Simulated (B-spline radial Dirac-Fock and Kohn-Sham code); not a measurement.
Auger decay of the N2 hole in Bh⁷⁺

System: Bh⁷⁺, 1s2 2s2 2p6 3s2 3p6 3d10 4s2 4p6 4d10 4f14 5s2 5p6 5d10 5f14 6s2 6p6 (predicted ground configuration).

Calculated with a radial atomic solver, using independent-particle rates on relativistic LDA orbitals of the hole state (multipoles up to L = 3, Coulomb Auger matrix elements, transition energies from Dirac-Fock). Kinetic energies are configuration averages from the vacuum level; the two-hole energies are estimated from single-hole states.

```tsv
transition	kinetic energy (eV)	width (meV)	share (%)
N2-N5N6	39.73	1740	15.7
N2-N3O3	54.73	248	2.2
N2-N5N7	69.56	400	3.6
N2-N4O1	153.9	727	6.5
N2-N4O2	255.3	625	5.6
N2-N5O2	350.0	512	4.6
N2-N3O7	406.1	186	1.7
N2-N4O3	409.8	554	5.0
N2-N6N7	532.7	216	1.9
N2-N4O4	559.5	264	2.4
N2-N4O5	581.9	328	3.0
N2-N4O6	757.6	227	2.0
N2-N4O7	761.8	424	3.8
N2-N6O2	819.1	449	4.0
N2-N7O2	845.5	669	6.0
N2-N7O4	1149.5	362	3.3
```

Coster-Kronig rates are the weakest part of this model and often come out 1.5 to 2.5 times too large. The listed channels hold 71 % of the non-radiative rate. Summed by principal shells, of 11.1 eV in all: NNO 63.6 %, NNN 21.7 %, NNP 7.2 %, NOO 6.3 %, NOP 1.1 %.
